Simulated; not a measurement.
Species: Rb4+. Configuration: [Ar] 3d9 4s2 4p3 4d1 (not the ground configuration). Method: scalar-relativistic Kohn-Sham, RPBE, spin-polarised, spherical densities, finite nucleus; open shells are filled with parallel spins first (spin-orbit coupling, left out, can overturn this in heavy ions); Fermi nuclear charge, rms radius 4.2036 fm; computed with a radial shooting solver on a logarithmic mesh with Libxc functionals.

Normalised radial functions P(r) = r R(r), r in bohr:

```
   r/bohr * 3p down, o 3d down, + 4d up (the largest magnitude, 1.52, reaches the edge; | marks zero, & curves that meet)
  0.00156                             &
 0.001787                             &
 0.002031                             &
 0.002327                             &
 0.002666                             &
 0.003055                             &
 0.003472                             &
 0.003977                             &
 0.004557                             &
 0.005221                             &
 0.005981                             &
 0.006798                             &
 0.007788                             &*
 0.008923                             &*
  0.01022                             &*
  0.01162                             &*
  0.01331                             & *
  0.01525                             & *
  0.01747                             & *
  0.02002                             &  *
  0.02275                             &   *
  0.02607                             &    *
  0.02986                             &    *
  0.03421                             &      *
  0.03889                             +o      *
  0.04455                             +o       *
  0.05104                             +o         *
  0.05848                             |+o         *
    0.067                             |+o          *
  0.07614                             |+ o          *
  0.08724                             |+  o          *
  0.09995                             | +   o        *
   0.1145                             | +    o      *
   0.1301                             |  +     o  *
   0.1491                             |   +    * o
   0.1708                             |   +*        o
   0.1957                             *    +          o
   0.2242                       *     |     +            o
   0.2548                 *           |     +              o
    0.292           *                 |      +               o
   0.3345      *                      |      +                o
   0.3832   *                         |      +                 o
   0.4356  *                          |     +                  o
    0.499   *                         |   +                  o
   0.5717     *                       | +                  o
    0.655         *                   +                 o
   0.7504             *            +  |              o
   0.8529                  *    +     |           o
   0.9771                    + *      |        o
    1.119                  +      *   |     o
    1.283                +          * |   o
    1.458               +            *| o
     1.67               +            *|o
    1.913                +            *o
    2.192                 +           &
    2.511                    +        &
    2.854                      +      &
     3.27                        +    &
    3.747                          +  &
    4.293                           + &
    4.879                            +&
    5.589                             &
    6.404                             &
```

3p down: eigenvalue -294.01 eV, 1 radial node at r = 0.193 bohr, <r> = 0.512 bohr, 90 % of the charge inside 0.776 bohr. 3d down: eigenvalue -172.94 eV, 0 radial nodes, <r> = 0.509 bohr, 90 % of the charge inside 0.821 bohr. 4d up: eigenvalue -39.874 eV, 1 radial node at r = 0.651 bohr, <r> = 1.83 bohr, 90 % of the charge inside 2.75 bohr.

The calculation behind this took 0.24 s of wall time on one thread (processor not recorded).
